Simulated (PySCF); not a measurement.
Isomers of C7H16NP.

All values: PBE0/pcSseg-1 (PySCF) at GFN2-xTB geometries, gas phase, one conformer each.

**Question.** Rank by HOMO energy, highest first.
A. `[CH2:1]=[CH:2][CH2:3][P:4]([CH2:5][CH2:6][CH3:7])[NH:8][CH3:9]` with C1–C2–C3–P4 108°, C2–C3–P4–C5 -174°, C3–P4–C5–C6 -80°, P4–C5–C6–C7 -175°, C3–P4–N8–C9 173°
B. `[CH2:1]=[CH:2][P:3]([CH2:4][CH3:5])[N:6]([CH3:7])[CH2:8][CH3:9]` with C1–C2–P3–C4 -150°, C2–P3–C4–C5 170°, C2–P3–N6–C7 -31°, P3–N6–C8–C9 -85°
C. `[CH3:1][CH2:2]/[CH:3]=[P:4]\[N:5]([CH2:6][CH3:7])[CH2:8][CH3:9]` with C1–C2–C3–P4 113°, C3–P4–N5–C6 -82°, P4–N5–C6–C7 146°, P4–N5–C8–C9 -55°
D. `[CH2:1]=[CH:2][P:3]([CH3:4])[N:5]([CH2:6][CH3:7])[CH2:8][CH3:9]` with C1–C2–P3–C4 113°, C2–P3–N5–C6 65°, P3–N5–C6–C7 -139°, P3–N5–C8–C9 -57°
E. `[CH3:1][CH2:2]/[C:3]([CH3:4])=[P:5]/[CH2:6][N:7]([CH3:8])[CH3:9]` with C1–C2–C3–C4 67°, C3–P5–C6–N7 64°, P5–C6–N7–C8 -171°

**Answer.** D (-5.52 eV), A (-5.69 eV), C (-5.91 eV), B (-6.10 eV), E (-6.23 eV).

**Question.** Rank by dipole moment, lowest first.
A. `[CH3:1][CH2:2][CH2:3][P@@:4]1(=[NH:5])[CH2:6][CH2:7][C@@H:8]1[CH3:9]` with C1–C2–C3–P4 -82°, C2–C3–P4–N5 61°, C3–P4–C6–C7 91°, P4–C6–C7–C8 15°, C6–C7–C8–C9 98°, C3–P4–C8–C7 -90°
B. `[CH2:1]=[CH:2][CH2:3][P:4]([CH2:5][CH2:6][CH3:7])[NH:8][CH3:9]` with C1–C2–C3–P4 108°, C2–C3–P4–C5 -174°, C3–P4–C5–C6 -80°, P4–C5–C6–C7 -175°, C3–P4–N8–C9 173°
C. `[CH3:1][N:2]=[P:3]1([CH3:4])[CH2:5][CH2:6][CH2:7][CH2:8][CH2:9]1` with N2–P3–C5–C6 58°, P3–C5–C6–C7 64°, C5–C6–C7–C8 -67°, C6–C7–C8–C9 65°
D. `[CH2:1]=[CH:2][CH2:3][P:4]([CH3:5])[CH2:6][N:7]([CH3:8])[CH3:9]` with C1–C2–C3–P4 -114°, C2–C3–P4–C5 167°, C3–P4–C6–N7 163°, P4–C6–N7–C8 68°
E. `[CH2:1]=[C:2]([CH3:3])[P:4]([NH:5][CH3:6])[CH:7]([CH3:8])[CH3:9]` with C1–C2–P4–N5 -137°, C2–P4–N5–C6 76°, C2–P4–C7–C8 -63°
F. `[CH2:1]=[CH:2][P:3]([CH2:4][CH3:5])[N:6]([CH3:7])[CH2:8][CH3:9]` with C1–C2–P3–C4 -150°, C2–P3–C4–C5 170°, C2–P3–N6–C7 -31°, P3–N6–C8–C9 -85°

**Answer.** B (0.45 D), E (0.89 D), D (1.09 D), F (1.36 D), C (2.82 D), A (3.06 D).

**Question.** Rank by the highest Hirshfeld charge on any atom, lowest value first.
A. `[CH3:1][CH2:2]/[C:3]([CH3:4])=[P:5]/[CH2:6][N:7]([CH3:8])[CH3:9]` with C1–C2–C3–C4 67°, C3–P5–C6–N7 64°, P5–C6–N7–C8 -171°
B. `[CH2:1]=[CH:2][P:3]([CH3:4])[N:5]([CH2:6][CH3:7])[CH2:8][CH3:9]` with C1–C2–P3–C4 113°, C2–P3–N5–C6 65°, P3–N5–C6–C7 -139°, P3–N5–C8–C9 -57°
C. `[CH2:1]=[CH:2][CH2:3][P:4]([CH2:5][CH2:6][CH3:7])[NH:8][CH3:9]` with C1–C2–C3–P4 108°, C2–C3–P4–C5 -174°, C3–P4–C5–C6 -80°, P4–C5–C6–C7 -175°, C3–P4–N8–C9 173°
D. `[CH3:1][CH2:2]/[CH:3]=[P:4]\[N:5]([CH2:6][CH3:7])[CH2:8][CH3:9]` with C1–C2–C3–P4 113°, C3–P4–N5–C6 -82°, P4–N5–C6–C7 146°, P4–N5–C8–C9 -55°
E. `[CH3:1][CH2:2][CH2:3][P@@:4]1(=[NH:5])[CH2:6][CH2:7][C@@H:8]1[CH3:9]` with C1–C2–C3–P4 -82°, C2–C3–P4–N5 61°, C3–P4–C6–C7 91°, P4–C6–C7–C8 15°, C6–C7–C8–C9 98°, C3–P4–C8–C7 -90°
F. `[CH2:1]=[CH:2][CH2:3][P:4]([CH3:5])[CH2:6][N:7]([CH3:8])[CH3:9]` with C1–C2–C3–P4 -114°, C2–C3–P4–C5 167°, C3–P4–C6–N7 163°, P4–C6–N7–C8 68°

**Answer.** A (+0.051 e), D (+0.131 e), F (+0.155 e), C (+0.179 e), B (+0.191 e), E (+0.399 e).

All values together:

```tsv
SMILES	μ (D)	HOMO (eV)	LUMO (eV)	lowest IAO charge (e)	highest IAO charge (e)	lowest Hirshfeld charge (e)	highest Hirshfeld charge (e)
C=CCP(C)CN(C)C	1.09	-6.12	0.28	-0.607 (C)	+0.480 (P)	-0.169 (C)	+0.155 (P)
C=CCP(CCC)NC	0.45	-5.69	0.15	-0.622 (N)	+0.597 (P)	-0.207 (N)	+0.179 (P)
CCC[P@@]1(=N)CC[C@@H]1C	3.06	-6.30	0.91	-0.967 (N)	+1.298 (P)	-0.385 (N)	+0.399 (P)
CC[C@@H]1[C@H](C)C[P@@]1(C)=N	3.31	-6.07	0.98	-0.978 (N)	+1.305 (P)	-0.418 (N)	+0.395 (P)
CNP1CCCCCC1	0.56	-5.59	1.00	-0.616 (N)	+0.573 (P)	-0.204 (N)	+0.173 (P)
CCP1(=NC)CCCC1	3.05	-5.60	1.05	-0.822 (N)	+1.307 (P)	-0.328 (N)	+0.405 (P)
C=CP(C)N(CC)CC	0.68	-5.52	-0.16	-0.612 (C)	+0.609 (P)	-0.172 (C)	+0.191 (P)
C=CP(CC)N(C)CC	1.36	-6.10	-0.20	-0.444 (N)	+0.627 (P)	-0.127 (C)	+0.196 (P)
CN=P1(C)CCCCC1	2.82	-5.64	1.03	-0.836 (N)	+1.337 (P)	-0.323 (N)	+0.407 (P)
C=C(C)P(NC)C(C)C	0.89	-5.74	-0.05	-0.615 (N)	+0.581 (P)	-0.196 (N)	+0.182 (P)
CC/C(C)=P/CN(C)C	1.63	-6.23	-1.13	-0.439 (C)	+0.252 (P)	-0.129 (C)	+0.051 (P)
CC/C=P\N(CC)CC	1.36	-5.91	-1.07	-0.455 (N)	+0.451 (P)	-0.126 (N/C)	+0.131 (P)
```

Conformers: `[CH2:1]=[CH:2][CH2:3][P:4]([CH3:5])[CH2:6][N:7]([CH3:8])[CH3:9]` with C1–C2–C3–P4 -114°, C2–C3–P4–C5 167°, C3–P4–C6–N7 163°, P4–C6–N7–C8 68°; `[CH2:1]=[CH:2][CH2:3][P:4]([CH2:5][CH2:6][CH3:7])[NH:8][CH3:9]` with C1–C2–C3–P4 108°, C2–C3–P4–C5 -174°, C3–P4–C5–C6 -80°, P4–C5–C6–C7 -175°, C3–P4–N8–C9 173°; `[CH3:1][CH2:2][CH2:3][P@@:4]1(=[NH:5])[CH2:6][CH2:7][C@@H:8]1[CH3:9]` with C1–C2–C3–P4 -82°, C2–C3–P4–N5 61°, C3–P4–C6–C7 91°, P4–C6–C7–C8 15°, C6–C7–C8–C9 98°, C3–P4–C8–C7 -90°; `[CH3:1][CH2:2][C@@H:3]1[C@H:4]([CH3:5])[CH2:6][P@@:7]1([CH3:8])=[NH:9]` with C1–C2–C3–C4 171°, C2–C3–C4–C5 -20°, C3–C4–C6–P7 13°, C4–C6–P7–C8 97°, C2–C3–P7–C6 138°; `[CH3:1][NH:2][P:3]1[CH2:4][CH2:5][CH2:6][CH2:7][CH2:8][CH2:9]1` with C1–N2–P3–C4 180°, N2–P3–C4–C5 177°, P3–C4–C5–C6 36°, C4–C5–C6–C7 54°, C5–C6–C7–C8 -101°; `[CH3:1][CH2:2][P:3]1(=[N:4][CH3:5])[CH2:6][CH2:7][CH2:8][CH2:9]1` with C1–C2–P3–N4 -50°, C2–P3–C6–C7 -95°, P3–C6–C7–C8 -38°, C6–C7–C8–C9 52°, C7–C8–C9–P3 -39°; `[CH2:1]=[CH:2][P:3]([CH3:4])[N:5]([CH2:6][CH3:7])[CH2:8][CH3:9]` with C1–C2–P3–C4 113°, C2–P3–N5–C6 65°, P3–N5–C6–C7 -139°, P3–N5–C8–C9 -57°; `[CH2:1]=[CH:2][P:3]([CH2:4][CH3:5])[N:6]([CH3:7])[CH2:8][CH3:9]` with C1–C2–P3–C4 -150°, C2–P3–C4–C5 170°, C2–P3–N6–C7 -31°, P3–N6–C8–C9 -85°; `[CH3:1][N:2]=[P:3]1([CH3:4])[CH2:5][CH2:6][CH2:7][CH2:8][CH2:9]1` with N2–P3–C5–C6 58°, P3–C5–C6–C7 64°, C5–C6–C7–C8 -67°, C6–C7–C8–C9 65°; `[CH2:1]=[C:2]([CH3:3])[P:4]([NH:5][CH3:6])[CH:7]([CH3:8])[CH3:9]` with C1–C2–P4–N5 -137°, C2–P4–N5–C6 76°, C2–P4–C7–C8 -63°; `[CH3:1][CH2:2]/[C:3]([CH3:4])=[P:5]/[CH2:6][N:7]([CH3:8])[CH3:9]` with C1–C2–C3–C4 67°, C3–P5–C6–N7 64°, P5–C6–N7–C8 -171°; `[CH3:1][CH2:2]/[CH:3]=[P:4]\[N:5]([CH2:6][CH3:7])[CH2:8][CH3:9]` with C1–C2–C3–P4 113°, C3–P4–N5–C6 -82°, P4–N5–C6–C7 146°, P4–N5–C8–C9 -55°.

Time and hardware: 12 timed runs behind this (PBE0/pcSseg-1 NMR shielding; inputs of 25 atoms) took 54 s to 3 min of wall time each (median 2 min), on one thread of Arm Neoverse V1 (where recorded). Some hosts were shared, so the times are rough.
